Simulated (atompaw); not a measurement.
**How hard is this Am PAW (atompaw) potential?**

- Element: Am (Z = 95)
- Generator: atompaw 4.2.0.5
- Type: PAW
- Functional: PBE
- Relativity: scalar-relativistic
- Frozen core: [Xe] 4f14 5d10
- Valence charge: 17
- Reference configuration: 5f6 6s2 6p6 6d1 7s2 7p0
- Partial waves: 6s (bound): rc 2.28 bohr; 7s (bound): rc 2.24 bohr; 6p (bound): rc 2.66 bohr; 7p (bound, empty): rc 3.02 bohr; 6d (bound): rc 3.02 bohr; 6d channel at 0.25 Ry: rc 3.02 bohr; 5f (bound): rc 3.02 bohr; 5f channel at -0.1 Ry: rc 3.02 bohr
- Local potential: bessel scheme, radius 2.54 bohr
- Core correction: smooth core density matched at 2.44 bohr
- Augmentation charge: sinc compensation charge, radius 2.66 bohr; PAW radius 3.02 bohr; waves and projectors: custom rrkj vanderbiltortho

The pseudo-atom Hamiltonian at the reference potential is diagonalised in spherical Bessel functions j_l(qr) that vanish at 20 bohr, with q² up to the cutoff. All-electron valence levels (Ry): 6s -3.9712, 7s -0.3271, 6p -1.8621, 7p -0.0822, 6d -0.1543, 5f -0.4405.

How do the lowest levels (Ry) of each channel move with the cutoff, and are there ghosts?

```csv
cutoff (Ry),s #1,s #2,p #1,p #2,p #3,d #1,d #2,f #1,f #2,Σ f·Δε (mRy)
8,-3.9602,-0.3050,-1.8529,-0.0619,0.0582,-0.1501,0.0507,-0.4197,0.0959,250.7
12,-3.9707,-0.3201,-1.8616,-0.0774,0.0517,-0.1542,0.0504,-0.4387,0.0959,29.1
15,-3.9707,-0.3242,-1.8617,-0.0818,0.0499,-0.1542,0.0504,-0.4404,0.0958,10.1
21,-3.9712,-0.3270,-1.8620,-0.0820,0.0498,-0.1543,0.0504,-0.4405,0.0956,1.1
25,-3.9712,-0.3270,-1.8620,-0.0821,0.0498,-0.1543,0.0504,-0.4405,0.0956,0.5
35,-3.9712,-0.3270,-1.8621,-0.0822,0.0498,-0.1544,0.0504,-0.4405,0.0956,0.1
400,-3.9712,-0.3271,-1.8621,-0.0822,0.0498,-0.1544,0.0504,-0.4405,0.0956,0.0
```

Result: no extra level below or beside the all-electron valence levels (s, p, d, f tested); 10 mRy is reached at 18 Ry and 1 mRy at 25 Ry.

The atompaw run behind this took 15 s of wall time on one thread (processor not recorded).
